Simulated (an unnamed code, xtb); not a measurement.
# Two structures of CH3AlOSn

Structure X is a singlet given by its coordinates and structure Y is a singlet given by its coordinates. Both are isolated molecules in the gas phase, relaxed with PBE0-D3(BJ)/def2-SVP.

X (Å):

```xyz
7

C    -0.8474    0.4291   -1.3284
Al   -0.4396    0.8750    0.4366
O     0.6871   -0.4845    0.7338
Sn    0.2035   -1.3179   -1.4374
H     0.9900   -0.9326    1.5258
H    -1.4552    0.8725   -2.1230
H    -0.7172    1.8685    1.6432
```

Close contacts (Å): C1–Al2 1.87, C1–Sn4 2.04, Al2–O3 1.79, Al2–Sn4 2.96, O3–Sn4 2.38, C1–H6 1.09, Al2–H7 1.59, O3–H5 0.96.

Y (Å):

```xyz
7

C    -0.5214   -1.4826   -1.2392
Al    0.9076   -0.3436   -0.5333
O    -0.0555    1.0794   -0.2876
Sn   -1.8309    0.3207   -0.9451
H    -0.4607   -1.8128   -2.2920
H    -0.8402   -2.3593   -0.6470
H     2.4586   -0.4445   -0.2065
```

Close contacts (Å): C1–Al2 1.96, C1–Sn4 2.25, Al2–O3 1.74, Al2–Sn4 2.85, O3–Sn4 2.04, C1–H5 1.11, C1–H6 1.11, Al2–H7 1.59.

Q: Estimate which is lower in electronic energy at CCSD(T)/def2-SVP + ΔMP2/def2-TZVPP, and by roughly how much.

A: The CCSD(T)/def2-SVP + ΔMP2/def2-TZVPP calculation puts structure Y lower, by 16.8 kcal/mol.

Level by level:

```json
{"level": "PBE0-D3(BJ)/def2-SVP", "geometry": "PBE0-D3(BJ)/def2-SVP", "E(Y) − E(X) (kcal/mol)": "−16.0", "departure from the last row (kcal/mol)": "+0.9", "job, with rough time for the two": "optimisation, 1.7 min"}
{"level": "HF/def2-SVP", "geometry": "PBE0-D3(BJ)/def2-SVP", "E(Y) − E(X) (kcal/mol)": "−14.4", "departure from the last row (kcal/mol)": "+2.4", "job, with rough time for the two": "part of the CCSD(T) run"}
{"level": "MP2/def2-SVP", "geometry": "PBE0-D3(BJ)/def2-SVP", "E(Y) − E(X) (kcal/mol)": "−14.7", "departure from the last row (kcal/mol)": "+2.2", "job, with rough time for the two": "part of the CCSD(T) run"}
{"level": "CCSD(T)/def2-SVP", "geometry": "PBE0-D3(BJ)/def2-SVP", "E(Y) − E(X) (kcal/mol)": "−14.4", "departure from the last row (kcal/mol)": "+2.4", "job, with rough time for the two": "single point"}
{"level": "CCSD(T)/def2-SVP + ΔMP2/def2-TZVPP", "geometry": "PBE0-D3(BJ)/def2-SVP", "E(Y) − E(X) (kcal/mol)": "−16.8", "departure from the last row (kcal/mol)": "", "job, with rough time for the two": "single point, 35 s"}
```

The levels shown agree on the order. The largest departure from CCSD(T)/def2-SVP + ΔMP2/def2-TZVPP is that of HF/def2-SVP, 2.4 kcal/mol. Levels run at GFN2-xTB geometries aren't shown. The last row adds to CCSD(T) the change of the MP2 difference between the two basis sets, here −2.4 kcal/mol.

With harmonic frequencies from PBE0-D3(BJ)/def2-SVP (ideal gas, rigid rotor, one conformer each, 298.15 K, 1 atm): on the last row, ΔE + ΔZPE = −17.0 kcal/mol. A mode under 50 cm⁻¹ makes harmonic enthalpies and free energies unreliable, so none is given.

The correlated steps freeze 11 core orbitals; the filled d shell of Sn is correlated, in a basis made for valence electrons. Atoms past krypton carry core potentials in the def2 sets and no spin–orbit term is included. Codes used: unnamed code; the last row on 1 thread of Arm Neoverse V1 on a shared host.

Run times: 14 timed runs behind this (inputs of 7 atoms) took 0.22 s to 2.1 min of wall time each (median 8.4 s), on one thread of Arm Neoverse V1. The machines were shared, and the unnamed code was a development build.
